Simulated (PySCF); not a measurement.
Atom-mapped SMILES (the numbers label the heavy atoms): `[CH3:1][SiH:2]([CH3:3])[Cl:4]`; H(Xn) means a hydrogen on atom n.

Geometry: PBE0-D3(BJ)/def2-SVP; GIAO shifts from PySCF 2.14.0 with density-fitted response routines, gas phase, non-relativistic, averaged over equivalent atoms.

At PBE0/pcSseg-1 (117 basis functions, 13 s wall time on 1 thread of an Intel Xeon Platinum 8375C, shared host):
```tsv
atoms	δ (ppm)
C1/C3	2.6
Si2	20.8
Cl4	-10.8
H(Si2)	5.17
H(C1)/H(C3)	0.42
```

δ = σ(ref) − σ, references computed at the same level: 13C (σ = 184.41 ppm) and 29Si (σ = 351.99 ppm) and 1H (σ = 31.27 ppm) against TMS; HCl for 35Cl (σ = 943.27 ppm).

Predict the values at PBE/pcSseg-2 on the same geometry.

Results:


```
      atoms  δ at PBE/pcSseg-2  change
      C1/C3                2.9    +0.3
        Si2               17.7    -3.1
        Cl4               17.7   +28.5
     H(Si2)               5.48   +0.31
H(C1)/H(C3)               0.40   -0.02
```

Referencing at the same level of theory: 13C (σ = 179.39 ppm), 29Si (σ = 323.43 ppm), 1H (σ = 31.18 ppm) vs TMS; 35Cl (σ = 933.94 ppm) vs HCl.

The largest change is at Cl4 (chlorine bonded to Si). Cost: 256 basis functions, 33 s wall time on 1 thread of an Intel Xeon Platinum 8375C, shared host.
